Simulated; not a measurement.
Ir+, configuration [Xe] 4f14 5d6 6s1 7s1 (not the ground configuration).

All-electron calculation, scalar-relativistic Kohn-Sham, XLYP, spin-polarised, spherical densities, finite nucleus; open shells are filled with parallel spins first (spin-orbit coupling, left out, can overturn this in heavy ions); Fermi nuclear charge, rms radius 5.4032 fm. Program: a radial shooting solver on a logarithmic mesh with Libxc functionals.

Energy parts (eV):
total: -485052.37
kinetic: 539051.44
electron-nucleus: -1202177.05
Hartree: 187530.57
exchange-correlation: -9457.33

Orbitals (lengths in bohr, moments of r in powers of bohr; r(max) is where P^2 peaks; r(90%) holds 90 % of the orbital's charge):
orbital  occ.  eigenvalue (eV)  r(90%)   r(max)
1s up       1        -76128.61  0.0318  0.01082
1s down     1        -76128.59  0.0318  0.01082
2s up       1        -13331.75   0.114  0.06230
2s down     1        -13331.47   0.114  0.06230
2p up       3        -11587.68   0.108  0.05137
2p down     3        -11587.45   0.108  0.05137
3s up       1        -3130.190   0.279   0.1757
3s down     1        -3130.080   0.279   0.1757
3p up       3        -2619.992   0.286   0.1745
3p down     3        -2619.869   0.286   0.1745
3d up       5        -2057.424   0.269   0.1421
3d down     5        -2057.219   0.269   0.1421
4s up       1        -680.0715   0.607   0.3972
4s down     1        -679.7803   0.607   0.3972
4p up       3        -512.6703   0.654   0.4174
4p down     3        -512.3937   0.654   0.4174
4d up       5        -306.8624   0.715   0.4261
4d down     5        -306.5408   0.715   0.4262
4f up       7         -78.1693   0.871   0.3949
4f down     7         -77.6769   0.865   0.3948
5s up       1        -114.5679    1.40   0.8913
5s down     1        -112.5589    1.39   0.8880
5p up       3         -71.3228    1.64    1.003
5p down     3         -68.8362    1.63   0.9982
5d up       5         -22.7984    2.42    1.283
5d down     1         -20.0005    2.49    1.276
6s up       1         -18.7122    3.61    2.214
6s down     0         -17.0182    3.78    2.272
7s up       1          -5.5352    8.44    5.604

The highest occupied level is 7s up at -5.535 eV. The configuration is held as typed, so some empty levels lie below it. The density falls to 0.001 e/bohr^3 at r = 4.22 bohr. Spin moment in Bohr magnetons: 6. The spin density at the nucleus is 176.0 e/bohr^3 (1s 0.4, 2s -2.0, 3s 0.2, 4s 2.5, 5s -20.3, 6s 167.3, 7s 27.9). The electron density at the nucleus is 1.949e+06 e/bohr^3 (large components only). Summed over all electrons, <r^2> = 85.56 bohr^2, which gives a Langevin (diamagnetic) susceptibility term of -67.8 x 10^-6 cm^3/mol.

The run behind this needed 0.35 s on one thread (processor not recorded).
